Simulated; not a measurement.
The numbers below are computed, except where a source is named.
Valence configurations of Lr3+ (all share [Rn]). Code: a radial shooting solver on a logarithmic mesh with Libxc functionals. Model: Dirac Kohn-Sham, LDA (Slater exchange, Perdew-Wang correlation), spin-unpolarised, spherical densities, finite nucleus; open shells fill j = l - 1/2 first; Fermi nuclear charge, rms radius 5.95 fm (estimated from 0.836 A^(1/3) + 0.57 fm). Energies are relative to 5f14; eigenvalues in eV.

valence           E (eV)  e(5f5/2)  e(5f7/2)  e(6d3/2)  e(7p1/2)  e(7p3/2)
5f14               0.000   -38.971   -36.293         -         -         -
5f13.5 6d0.5       6.171   -41.480   -38.748   -25.623         -         -
5f13 7s1          12.997   -46.273   -43.479         -         -         -
5f13 6d0.5 7s0.5  13.020   -45.142   -42.352   -27.274         -         -
5f13 6d1          13.137   -44.025   -41.238   -26.490         -         -
5f13 7p1          19.138   -47.287   -44.491         -   -22.447         -
5f12 6d2          29.573   -49.199   -46.304   -28.148         -         -
5f12 7s1 7p1      37.753   -54.886   -51.973         -   -23.979         -
5f12 7p2          44.356   -55.850   -52.934         -   -24.460         -
5f11 7p3          80.301   -65.569   -62.531         -   -26.788   -22.681

NIST lists [Rn] 5f14 as the ground configuration; this level of theory agrees among the configurations tried. The energies are those of spherical spin-averaged densities, not of single terms.

Run times: 10 timed runs behind this took 0.3 to 0.38 s of wall time each (median 0.32 s), on one thread (processor not recorded).
